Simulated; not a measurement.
Reactions of `OC[SiH2][SiH2]O`.

Isolated molecules relaxed with PBE0-D4/def2-TZVP; ΔE leaves out vibrations. CBS: MP2 limit from def2 TZ/QZ plus the TZ coupled-cluster correction, frozen cores. This one scheme is used for every species. DFT in def2-TZVPP. Open shells (•) are unrestricted, without spin–orbit coupling. For Br outer-core shells are correlated without core-valence functions, which leaves a few kJ/mol of doubt a bond. Scalar relativity is left out up to krypton. Each species was taken in one conformer, which may not be the lowest.

```tsv
reaction	CCSD/CBS(def2) (eV)	HF/CBS(def2) (eV)	ωB97X-V (eV)	ωB97M-V (eV)	CCSD(T)/CBS(def2) (eV)
`OC[SiH2][SiH2]O` + `C#CO` → `OC#CCO` + `O[SiH2][SiH3]`	0.01	-0.09	-0.03	0.01	0.02
`OC[SiH2][SiH2]O` + HBr → `O[SiH2][SiH2]Br` + CH₃OH	-1.23	-1.32	-1.18	-1.18	-1.21
`OC[SiH2][SiH2]O` + `CCl` → `O[SiH2][SiH2]CCl` + CH₃OH	-0.09	-0.06	-0.07	-0.08	-0.09
`OC[SiH2][SiH2]O` + NH₃ → `N[SiH2][SiH2]CO` + H₂O	0.44	0.54	0.45	0.44	0.43
`OC[SiH2][SiH2]O` → `[CH2]O`• + `O[SiH2][SiH2]`•	3.33	2.30	3.39	3.39	3.40
`OC[SiH2][SiH2]O` → `[CH2]` (triplet) + `O[SiH2][SiH2]O`	2.76	1.32	3.05	2.95	2.89
`OC[SiH2][SiH2]O` + HCl → `O[SiH2][SiH2]CCl` + H₂O	-0.43	-0.32	-0.36	-0.39	-0.45
`OC[SiH2][SiH2]O` + H₂S → `OC[SiH2]S` + `O[SiH3]`	-0.74	-0.84	-0.71	-0.77	-0.74
`OC[SiH2][SiH2]O` → `OC[SiH2]O` + `[SiH2]`	2.25	2.06	2.42	2.21	2.30
`OC[SiH2][SiH2]O` + HCl → `O[SiH2][SiH2]Cl` + CH₃OH	-1.19	-1.33	-1.17	-1.17	-1.17
```

Largest T1 diagnostic: 0.016, for `[CH2]O`•.

Wall-clock times of runs on species here (2 to 14 atoms): PBE0-D4/def2-TZVPP single point (23 runs), 0.2 to 5 s each; PBE0-D4/def2-TZVP vibrational analysis (22 runs), 0.8 s to 3.7 min each. They ran on 2 to 4 threads of various AMD EPYC and Arm Neoverse processors (where recorded). Some hosts were shared, so the times are rough. The program was a development build.
